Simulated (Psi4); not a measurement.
F5OSi2, charge +1, singlet, geometry from GFN2-xTB (a state made from the parent by changing its charge). Base run: BLYP/6-31G run with Psi4.

Here is a job for Psi4.
```
memory 2 GB

molecule {
1 1
F     2.52606078   -1.37086300    0.02894850
Si    1.70176442   -0.09884788   -0.25710562
F     2.52661788    1.08525068   -0.80212720
O     0.18977951   -0.01893190   -0.02059400
Si   -1.49023487    0.08533980    0.22694552
F    -1.61934745    1.12209187    1.37565605
F    -1.90269883   -1.36080255    0.61210987
F    -2.02837124    0.56216390   -1.14936577
}

set {
  basis 6-31g
}

energy('blyp')
print_variables()
```

The base run was repeated with changes; each row names its change, and settings that it needs were set with it.

```csv
change,ΔE vs base (µEh),SCF cycles,grid points,basis functions
base,0.0,10,172292,80
e_convergence = 1e-4,0.0,10,172292,80
soscf = true,0.0,7,172292,80
scf_type = dfdirj+link,4.9,10,172292,80
e_convergence = 1e-8,0.0,11,172292,80
scf_initial_accelerator = none,0.0,10,172292,80
dft_radial_points = 150,7.0,10,343558,80
guess = sadno,0.0,11,172292,80
dft_radial_scheme = mura,7.4,10,174679,80
basis_guess = sto-3g,0.0,9,172292,80
puream = true,-69.1,10,172292,80
dft_spherical_points = 194,-73.1,10,111146,80
dft_spherical_points = 590,91.2,10,336347,80
```
